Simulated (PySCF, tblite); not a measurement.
Isomers of [C8H20P]+ (charge +1). Computed with GFN2-xTB (tblite): harmonic, unscaled wavenumbers at the GFN2-xTB geometry, gas phase. Against measured fundamentals such values can be off by several per cent, at times by over 20. Modes of hydrogen on phosphorus can be 10 to 20 % off. One conformer each.

Electronic energies: PBE0-D3(BJ)/def2-SVP at its own geometries (PySCF, gas phase).

```json
{"SMILES": "CC[P+](C)(CC)C(C)C", "electronic energy, lowest = 0 (kcal/mol)": "0.0"}
{"SMILES": "CC[P+](CC)(CC)CC", "electronic energy, lowest = 0 (kcal/mol)": "0.4"}
{"SMILES": "CCCC[P@@H+](C)CCC", "electronic energy, lowest = 0 (kcal/mol)": "14.0"}
```

Q: How do GFN2-xTB zero-point energies change the relative energies?

A: 
```json
{"SMILES": "CC[P+](C)(CC)C(C)C", "ZPE (kcal/mol)": "163.3", "of it from modes above 1550 cm⁻¹": "86.1", "electronic (kcal/mol)": "0.0", "with ZPE, lowest = 0 (kcal/mol)": "0.0", "lowest mode (cm⁻¹)": "5i", "rings": "0"}
{"SMILES": "CC[P+](CC)(CC)CC", "ZPE (kcal/mol)": "163.6", "of it from modes above 1550 cm⁻¹": "86.0", "electronic (kcal/mol)": "0.4", "with ZPE, lowest = 0 (kcal/mol)": "0.7", "lowest mode (cm⁻¹)": "44", "rings": "0"}
{"SMILES": "CCCC[P@@H+](C)CCC", "ZPE (kcal/mol)": "163.4", "of it from modes above 1550 cm⁻¹": "84.7", "electronic (kcal/mol)": "14.0", "with ZPE, lowest = 0 (kcal/mol)": "14.1", "lowest mode (cm⁻¹)": "45", "rings": "0"}
```

The zero-point energies span 0.3 kcal/mol, from `CC[P+](C)(CC)C(C)C` to `CC[P+](CC)(CC)CC`. Slightly imaginary modes are left out of the zero-point energy: `CC[P+](C)(CC)C(C)C` 4.9i cm⁻¹. The order is unchanged.

Q: And how do the electronic energies of GFN2-xTB itself compare?

A: `CC[P+](C)(CC)C(C)C` 0.0; `CC[P+](CC)(CC)CC` 1.6; `CCCC[P@@H+](C)CCC` 5.2 kcal/mol, lowest = 0. Against the energies above, taken from the same isomer `CC[P+](C)(CC)C(C)C`, the largest difference is 8.8 kcal/mol. The two levels were optimised apart and needn't hold the same conformer.

Wall time of the runs with 29 atoms in the input: PBE0-D3(BJ)/def2-SVP geometry optimisation in PySCF (3 runs), 2.2 to 3.4 min each. They ran on one thread of various AMD EPYC and Arm Neoverse processors. The hosts were shared with other jobs, which can slow a run.
